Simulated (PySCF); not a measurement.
**substituted closo-dodecaborates B12X12(2-): computed trends**

9 gas-phase species were relaxed and their properties computed with PBE0-D3(BJ)/def2-SVPD // B3LYP-D3(BJ)/def2-SVP (PySCF). The level after // gave the geometry. Delta-SCF ions had no search for a lower state. 

Orbital energies are measured against the vacuum level. The detachment energy is E(N − 1) − E(N) at the parent's geometry. In the def2 sets, heavy atoms carry core potentials.

A: [B12H12]2- (24 atoms, charge -2, multiplicity 1)
B: [B12F12]2- (24 atoms, charge -2, multiplicity 1)
C: [B12Cl12]2- (24 atoms, charge -2, multiplicity 1)
D: [B12Br12]2- (24 atoms, charge -2, multiplicity 1)
E: [B12I12]2- (24 atoms, charge -2, multiplicity 1)
F: [B12(OH)12]2- (36 atoms, charge -2, multiplicity 1)
G: [B12(CN)12]2- (36 atoms, charge -2, multiplicity 1)
H: [B12(CH3)12]2- (60 atoms, charge -2, multiplicity 1)
I: [B12(BO)12]2- (36 atoms, charge -2, multiplicity 1)

```json
[
 {"species": "A", "HOMO (eV)": "0.12", "vertical detachment energy (Delta-SCF) (eV)": "1.38"},
 {"species": "B", "HOMO (eV)": "-0.53", "vertical detachment energy (Delta-SCF) (eV)": "2.13"},
 {"species": "C", "HOMO (eV)": "-1.81", "vertical detachment energy (Delta-SCF) (eV)": "–"},
 {"species": "D", "HOMO (eV)": "-1.94", "vertical detachment energy (Delta-SCF) (eV)": "3.03"},
 {"species": "E", "HOMO (eV)": "-1.34", "vertical detachment energy (Delta-SCF) (eV)": "2.38"},
 {"species": "F", "HOMO (eV)": "0.79", "vertical detachment energy (Delta-SCF) (eV)": "0.60"},
 {"species": "G", "HOMO (eV)": "-4.46", "vertical detachment energy (Delta-SCF) (eV)": "–"},
 {"species": "H", "HOMO (eV)": "0.16", "vertical detachment energy (Delta-SCF) (eV)": "1.03"},
 {"species": "I", "HOMO (eV)": "-5.01", "vertical detachment energy (Delta-SCF) (eV)": "–"}
]
```

Caution for A, F, H: the highest occupied level lies above zero, so their values may depend on the basis, although their positive Delta-SCF detachment energies show them bound against vertical electron loss at this level. The statements below leave them out.

The HOMO runs from -5.01 eV (I) to -0.53 eV (B), a spread of 4.48 eV. No detachment energy is given for C, G or I (dashes), and G and I have by far the deepest HOMOs. Among B, D and E alone, the vertical detachment energy (Delta-SCF) runs from 2.13 eV (B) to 3.03 eV (D), a spread of 0.90 eV. The vertical detachment energy (Delta-SCF) plus ε(HOMO) averages 1.24 eV over these three, a measure of how far orbital energies of this functional are from removal energies.

Limits: lone species in the gas phase, one start for each with no search for lower structures at the DFT level, no frequency check at the DFT level, no zero-point, thermal or spin–orbit terms unless named.

Codes: PySCF.
